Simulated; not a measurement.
Effect of the nuclear size on the nobelium ion No+, [Rn] 5f14 7s1. Method: Dirac Kohn-Sham, PBE, spin-unpolarised, spherical densities, finite nucleus; Fermi nuclear charge, rms radius 5.9 fm; computed with a radial shooting solver on a logarithmic mesh with Libxc functionals. The rms radius is varied about that value; shifts are against it.

rms radius (fm),total energy shift (eV),density at nucleus (e/bohr^3),1s1/2 shift (meV),2s1/2 shift (meV),5p1/2 shift (meV),6s1/2 shift (meV),6p1/2 shift (meV),7s1/2 shift (meV),7p1/2 (empty) shift (meV)
4.9905,-281,1.637e+07,-105000,-19800,-39.4,-71.5,-4.19,-5.70,0.726
5.5804,-99.9,1.509e+07,-37300,-7040,-14.1,-25.4,-1.50,-2.03,0.258
5.8989,0,1.449e+07,0.000,0.000,0.000,0.000,0.000,0.000,0.000
6.4239,168,1.362e+07,62700,11800,23.7,42.7,2.53,3.41,-0.432
7.2792,450,1.243e+07,168000,31600,63.8,114,6.82,9.11,-1.15

Slopes of the eigenvalues against <r^2> in GHz/fm^2, as finite differences over the two radii next to the reference (eigenvalue slopes, not the field-shift constants of lines): 1s1/2 2390000, 2s1/2 450000, 5p1/2 903, 6s1/2 1630, 6p1/2 96.2, 7s1/2 130, 7p1/2 (empty) -16.5.

Time and hardware: 5 timed runs behind this needed 0.24 to 0.25 s of wall time each (median 0.24 s), on one thread (processor not recorded).
